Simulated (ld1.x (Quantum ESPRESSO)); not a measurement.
Ac (Z = 89): variants of one RRKJ potential

Base potential:

```json
{"Element": "Ac (Z = 89)", "Generator": "ld1.x (Quantum ESPRESSO) 7.5", "Type": "norm-conserving RRKJ (Kleinman–Bylander form)", "Functional": "PBE", "Relativity": "scalar-relativistic", "Frozen core": "[Xe] 4f14 5d10", "Valence charge": "11", "Reference configuration": "6s2 6p6 6d1 7s2 7p0", "Partial waves": "6s (bound): rc 2.25 bohr; 6p (bound): rc 2.55 bohr; 5f channel at -0.05 Ry: rc 2.85 bohr; 6d (bound): rc 2.85 bohr", "Local potential": "the d channel", "Core correction": "a·sin(br)/r model core, default radius (core density twice the valence density)", "rho0": "0.001"}
```

Occupied shells without a wave of their own: 7s. They enter only through the test configuration that unscreens the potential, and ld1.x also counts them in the model core charge.

Cutoffs, loose and tight: the cutoffs (Ry, on a coarse ladder) from which the occupation-weighted sum of valence levels, in a spherical-Bessel basis at the reference potential, stays within 10 and 1 mRy of its value at 400 Ry. They do not see the model core or the augmentation charge, which bear on the density cutoff. Test errors are all-electron minus pseudo excitation energies from the reference, over the configurations 6s2 6p6 6d1 7s1 7p0; 6s2 6p6 6d1 7s0 7p0; 6s2 6p6 6d0 7s0 7p0; 6s2 6p6 6d1 7s0 7p2; 6s2 6p6 6d0 7s2 7p1; 6s2 6p6 6d1 7s1 7p1; 6s2 6p6 6d2 7s1 7p0. A dash means not determined; rows that change the core or the reference have their own tests. The largest error is taken over the tests solved by every variant that gives reliable tests at all: 6s2 6p6 6d0 7s2 7p1; 6s2 6p6 6d1 7s0 7p2; 6s2 6p6 6d1 7s1 7p1; 6s2 6p6 6d2 7s1 7p0.

With those shells counted twice in exchange and correlation these files are broken, and their errors move erratically; no question is asked of them.

| change | outcome | cutoff, loose | cutoff, tight | bound ghosts | largest test error (meV) |
| --- | --- | --- | --- | --- | --- |
| base | generated, misses its reference levels by 0.33 eV | 21 Ry | 35 Ry | none | -6818 |
| wave 6s (bound): rc 2.25 bohr becomes 6s (bound): rc 1.44 bohr | generated, misses its reference levels by 0.28 eV | 40 Ry | 50 Ry | none | -6675 |
| wave 6s (bound): rc 2.25 bohr becomes 6s (bound): rc 1.74 bohr | generated, misses its reference levels by 0.25 eV | 50 Ry | 60 Ry | none | -6593 |
| wave 6s (bound): rc 2.25 bohr becomes 6s (bound): rc 1.98 bohr | generated, misses its reference levels by 0.29 eV | 40 Ry | 50 Ry | none | -6700 |
| wave 6s (bound): rc 2.25 bohr becomes 6s (bound): rc 2.22 bohr | generated, misses its reference levels by 0.32 eV | 21 Ry | 35 Ry | none | -6797 |
| wave 6s (bound): rc 2.25 bohr becomes 6s (bound): rc 2.36 bohr | generated, misses its reference levels by 0.34 eV | 21 Ry | 30 Ry | none | -2200 |
| wave 6s (bound): rc 2.25 bohr becomes 6s (bound): rc 2.60 bohr | generated, misses its reference levels by 0.34 eV | 21 Ry | 30 Ry | none | -944 |
| wave 6s (bound): rc 2.25 bohr becomes 6s (bound): rc 2.94 bohr | generated, misses its reference levels by 0.27 eV | 21 Ry | 30 Ry | none | -778 |
| wave 6s (bound): rc 2.25 bohr becomes 6s (bound): rc 3.12 bohr | generated, misses its reference levels by 0.21 eV | 21 Ry | 30 Ry | none | no test is counted, since the test run did not reproduce the reference configuration |
| wave 6s (bound): rc 2.25 bohr becomes 6s (bound): rc 3.32 bohr | generated | 21 Ry | 30 Ry | none | no test is counted, since the test run did not reproduce the reference configuration |

Reading the sweep of the s radius (base included, trends over the rows without a ghost): The loose cutoff falls from 40 Ry at 1.44 to 21 Ry at 3.32 bohr, with one reversal. A larger radius leaves more room for a smooth pseudo-wave, so fewer plane waves are needed; a smaller one forces it to follow the all-electron wave where it bends sharply. The median size of the test errors (rows with all tests solved) falls from 2196.6 meV at 1.44 to 569.6 meV at 2.6 bohr, with one reversal. This runs against the usual rule that a larger radius transfers worse; these runs do not show why.

Timing: 10 timed runs behind this took 3 to 9.5 s of wall time each (median 3.1 s), on one thread (processor not recorded).
